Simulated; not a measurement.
Consider the cleavage of the Al–Zn bond: `[NH2][Zn][AlH][Cl]` + `N[SiH3]` → `[SiH3][NH][AlH][Cl]` + `[NH2][ZnH]`.

Computed with an electronic-structure code on PBE0-D4/def2-TZVP structures; ΔE is electronic, products minus reactants. CCSD(T)/CBS adds triple-zeta CCSD(T) − MP2 to the extrapolated MP2 energy (def2 sets, frozen cores). This one scheme is used for every species. DFT in def2-TZVPP. Scalar relativity is left out up to krypton. Each species was taken in one conformer, which may not be the lowest.

`[NH2][Zn][AlH][Cl]`:

```xyz
7

N     0.169   -1.359   -1.738
Zn    0.062   -0.306   -0.256
Al    0.001    1.162    1.703
Cl   -0.790    3.104    1.421
H     0.354   -2.349   -1.704
H    -0.262   -1.123   -2.617
H     0.466    0.871    3.192
```

`N[SiH3]`:

Cartesian coordinates in Å:
```
N -1.045 -0.078 0.200
Si 0.618 0.137 -0.186
H -1.371 0.125 1.131
H -1.550 -0.858 -0.191
H 1.024 1.486 0.286
H 1.562 -0.849 0.420
H 0.761 0.037 -1.661
```

`[SiH3][NH][AlH][Cl]`:

Cartesian coordinates in Å:
```
Si -1.099 0.849 -0.319
N 0.365 -0.047 -0.552
Al 1.312 -1.071 0.539
Cl 0.652 -1.332 2.507
H -0.892 2.303 -0.567
H -2.171 0.391 -1.246
H -1.541 0.647 1.081
H 0.748 0.031 -1.486
H 2.627 -1.772 0.043
```

`[NH2][ZnH]`:

```xyz
5

N     0.343    0.063    0.759
Zn   -0.511    0.114   -0.844
H     1.338    0.226    0.805
H     0.101   -0.644    1.437
H    -1.271    0.242   -2.157
```

CCSD(T)/CBS gives -70.3 kJ/mol.

**Question.** Another level gave -70.6 kJ/mol. Which?
A. RPA@PBE/def2-TZVPP
B. PBE/def2-TZVPP
C. CAM-B3LYP/def2-TZVPP
D. PBE-D4/def2-TZVPP

**Answer.** C. CAM-B3LYP -70.6, PBE-D4 -57.2, PBE -52.3, RPA@PBE/def2-TZVPP -76.7 kJ/mol.

**Question.** What do rigid-rotor, harmonic-oscillator terms from PBE0-D4/def2-TZVP frequencies (298.15 K, 1 bar) make of the CCSD(T)/CBS value? (An estimate is asked.)

**Answer.** The calculation gave: ΔZPE = -7.1 kJ/mol, ΔH = -80.3 kJ/mol, ΔS = -26 J/(mol·K), ΔG = -72.6 kJ/mol.

Largest T1 diagnostic among the species: 0.016.

From BLYP to BHLYP (50 % exact exchange), in def2-TZVPP and without D4, ΔE moves by −8.9 kJ/mol. At CCSD(T), def2-SVP lies −6.2 kJ/mol from the extrapolated value and def2-TZVPP −4.5 kJ/mol. Leaving LDA and LC-ωPBE aside and taking each functional with its dispersion term where it has one, the values, not all of them listed here, spread over 19.3 kJ/mol, from B97M-V to PBE-D4. LDA lies −11.0 kJ/mol from PBE without D4.

Wall times of runs on species here (5 to 9 atoms): CCSD(T)/def2-SVP single point (2 runs), 0.3 to 3.7 s each; PBE-D4/def2-TZVPP single point (4 runs), 0.65 to 4.1 s each; LC-wPBE/def2-TZVPP single point (4 runs), 0.7 to 4.8 s each; B97M-V/def2-TZVPP single point (4 runs), 2 to 16 s each; CCSD(T)/def2-TZVPP single point (2 runs), 3.6 s to 2.1 min each; PBE0-D4/def2-TZVP vibrational analysis (4 runs), 15 s to 3.2 min each. They ran on 2 to 4 threads of Arm Neoverse V1 or Arm Neoverse V2 (where recorded). Some hosts were shared, so the times are rough. The program was a development build.
